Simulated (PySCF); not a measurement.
PySCF input (M06-2X/def2-TZVPD):

```python
from pyscf import gto, scf, dft

mol = gto.M(
    atom='''
    C     2.04205177   -0.33396203    0.55618850
    C     1.17312820   -0.22762496   -0.44905678
    C     0.12428123    0.70980036   -0.59108509
    C    -1.19655319    0.59408667   -0.26517638
    C    -1.75609379   -0.62622332    0.40700973
    H     2.83212017   -1.09086277    0.57177971
    H     2.03870921    0.31574137    1.45017553
    H     0.39750806    1.61405311   -1.14553169
    H    -1.89220269    1.36721785   -0.57785336
    H    -1.70605695   -0.59965150    1.50588007
    H    -2.80944667   -0.79164950    0.14537531
    H    -1.18151645   -1.51130906    0.10289457
    ''',
    basis='def2-tzvpd',
    charge=-1,
    spin=0,
    verbose=4,
)

mf = dft.RKS(mol, xc='m062x').density_fit(auxbasis='def2-universal-jkfit')
mf.grids.level = 4
mf.conv_tol = 1e-9
mf.max_cycle = 100
mf.max_memory = 1500
mf.kernel()
if not mf.converged:
    mf = mf.newton()
    mf.kernel(mf.make_rdm1())
mf.analyze()
```

Part of the output, from SCF convergence to orbital 107 of 248:

```
Extra cycle  E= -194.633836781853  delta_E= -6.36e-11  |g|= 7.4e-06  |ddm|= 0.000215
converged SCF energy = -194.633836781853
**** SCF Summaries ****
Total Energy =                        -194.633836781853063
Nuclear Repulsion Energy =             148.207973787191065
One-electron Energy =                 -561.068004347748342
Two-electron Energy =                  218.226193778704243
Two-electron Coulomb Energy =          248.006382982812539
DFT Exchange-Correlation Energy =      -29.780189204108297
HOMO-LUMO gap [eV] =                     4.419690463918218
**** MO energy ****
MO #1   energy= -10.361479324428   occ= 2
MO #2   energy= -10.3449881484412  occ= 2
MO #3   energy= -10.3311604238003  occ= 2
MO #4   energy= -10.3252041070107  occ= 2
MO #5   energy= -10.303317513177   occ= 2
MO #6   energy= -0.704656532831084 occ= 2
MO #7   energy= -0.638534148961828 occ= 2
MO #8   energy= -0.578682288145313 occ= 2
MO #9   energy= -0.471257142170739 occ= 2
MO #10  energy= -0.372575362268679 occ= 2
MO #11  energy= -0.352629837437149 occ= 2
MO #12  energy= -0.305095149456196 occ= 2
MO #13  energy= -0.298128537465231 occ= 2
MO #14  energy= -0.27084251391598  occ= 2
MO #15  energy= -0.25454929594974  occ= 2
MO #16  energy= -0.225367134747653 occ= 2
MO #17  energy= -0.136823698253384 occ= 2
MO #18  energy= -0.103808235560631 occ= 2
MO #19  energy= -0.0116008357687676 occ= 2
MO #20  energy= 0.150819794355321  occ= 0
MO #21  energy= 0.166692605713863  occ= 0
MO #22  energy= 0.168175372663154  occ= 0
MO #23  energy= 0.187124077878113  occ= 0
MO #24  energy= 0.205875779269997  occ= 0
MO #25  energy= 0.223510236513566  occ= 0
MO #26  energy= 0.236643816388123  occ= 0
MO #27  energy= 0.24340074813803   occ= 0
MO #28  energy= 0.256328290312802  occ= 0
MO #29  energy= 0.256980778936886  occ= 0
MO #30  energy= 0.269196194459451  occ= 0
MO #31  energy= 0.282183218932928  occ= 0
MO #32  energy= 0.289706593078868  occ= 0
MO #33  energy= 0.302547367136265  occ= 0
MO #34  energy= 0.31128345023422   occ= 0
MO #35  energy= 0.320582182585638  occ= 0
MO #36  energy= 0.331859721649637  occ= 0
MO #37  energy= 0.34172128517377   occ= 0
MO #38  energy= 0.351051606412364  occ= 0
MO #39  energy= 0.354235028625234  occ= 0
MO #40  energy= 0.36482266374243   occ= 0
MO #41  energy= 0.3750111532553    occ= 0
MO #42  energy= 0.390451343174702  occ= 0
MO #43  energy= 0.393314450232307  occ= 0
MO #44  energy= 0.398601138297276  occ= 0
MO #45  energy= 0.403534214870414  occ= 0
MO #46  energy= 0.409020966020496  occ= 0
MO #47  energy= 0.417676757433967  occ= 0
MO #48  energy= 0.427576625677496  occ= 0
MO #49  energy= 0.432149932658841  occ= 0
MO #50  energy= 0.441335480515664  occ= 0
MO #51  energy= 0.44488944938123   occ= 0
MO #52  energy= 0.453217062942872  occ= 0
MO #53  energy= 0.463200820030566  occ= 0
MO #54  energy= 0.466727245158578  occ= 0
MO #55  energy= 0.475487605159183  occ= 0
MO #56  energy= 0.481846580824709  occ= 0
MO #57  energy= 0.488548964095524  occ= 0
MO #58  energy= 0.492186187660063  occ= 0
MO #59  energy= 0.504913493077289  occ= 0
MO #60  energy= 0.515612568372329  occ= 0
MO #61  energy= 0.517524598471431  occ= 0
MO #62  energy= 0.520135196326608  occ= 0
MO #63  energy= 0.532592869161898  occ= 0
MO #64  energy= 0.538475837154534  occ= 0
MO #65  energy= 0.550015513413444  occ= 0
MO #66  energy= 0.556267785092412  occ= 0
MO #67  energy= 0.562865132666339  occ= 0
MO #68  energy= 0.565244066717366  occ= 0
MO #69  energy= 0.57280838967693   occ= 0
MO #70  energy= 0.580044663218247  occ= 0
MO #71  energy= 0.587462237522046  occ= 0
MO #72  energy= 0.593107930814053  occ= 0
MO #73  energy= 0.612879403990256  occ= 0
MO #74  energy= 0.629377874069158  occ= 0
MO #75  energy= 0.636936237749189  occ= 0
MO #76  energy= 0.639836960593649  occ= 0
MO #77  energy= 0.652274992680975  occ= 0
MO #78  energy= 0.666587332081971  occ= 0
MO #79  energy= 0.683848243658225  occ= 0
MO #80  energy= 0.685036767984038  occ= 0
MO #81  energy= 0.689215614353995  occ= 0
MO #82  energy= 0.705777930694752  occ= 0
MO #83  energy= 0.71325286747583   occ= 0
MO #84  energy= 0.731503336559433  occ= 0
MO #85  energy= 0.750986909195797  occ= 0
MO #86  energy= 0.760071651561792  occ= 0
MO #87  energy= 0.785611283937051  occ= 0
MO #88  energy= 0.791371443616893  occ= 0
MO #89  energy= 0.803866063896224  occ= 0
MO #90  energy= 0.812257121965427  occ= 0
MO #91  energy= 0.822576917423978  occ= 0
MO #92  energy= 0.827734973392582  occ= 0
MO #93  energy= 0.846907248197571  occ= 0
MO #94  energy= 0.852524648218743  occ= 0
MO #95  energy= 0.86653897245568   occ= 0
MO #96  energy= 0.874222850385305  occ= 0
MO #97  energy= 0.883599774218693  occ= 0
MO #98  energy= 0.888759645036227  occ= 0
MO #99  energy= 0.904688315455776  occ= 0
MO #100 energy= 0.914970037971741  occ= 0
MO #101 energy= 0.919388158600358  occ= 0
MO #102 energy= 0.93189886863504   occ= 0
MO #103 energy= 0.937876657701731  occ= 0
MO #104 energy= 0.942695851069682  occ= 0
MO #105 energy= 0.968438738379913  occ= 0
MO #106 energy= 0.982189990848327  occ= 0
MO #107 energy= 0.988289540403797  occ= 0
```
